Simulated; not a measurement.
Exchange energies: the exact (Fock) value of the Kohn-Sham orbitals and density-functional approximations, in hartree. Species: Ba [Xe] 6s2; Ac85+ [He] 2s2. Calculated with a radial shooting solver on a logarithmic mesh with Libxc functionals: non-relativistic Kohn-Sham, exchange-only B88, spin-polarised, spherical densities, point nucleus. Every spin shell is full or empty, so the densities are truly spherical. Functionals are evaluated on that one density, not self-consistently.

| functional | Ba | Ac85+ |
|---|---|---|
| exact | -189.025 | -72.3138 |
| LDA | -180.24 | -63.383 |
| revPBE | -188.47 | -72.503 |
| RPBE | -188.56 | -72.722 |
| PW86 | -188.58 | -72.866 |
| OPTX | -191.54 | -72.316 |
| B86b | -189.01 | -72.291 |
| APBE | -189.58 | -72.784 |
| TPSS | -188.40 | -72.739 |
| SCAN | -189.27 | -71.969 |
| MS2 | -187.86 | -72.704 |
| TASK | -184.82 | -69.748 |

Timing: of two timed runs behind this, the shorter took 0.21 s of wall time and the longer 0.36 s, on one thread (processor not recorded).
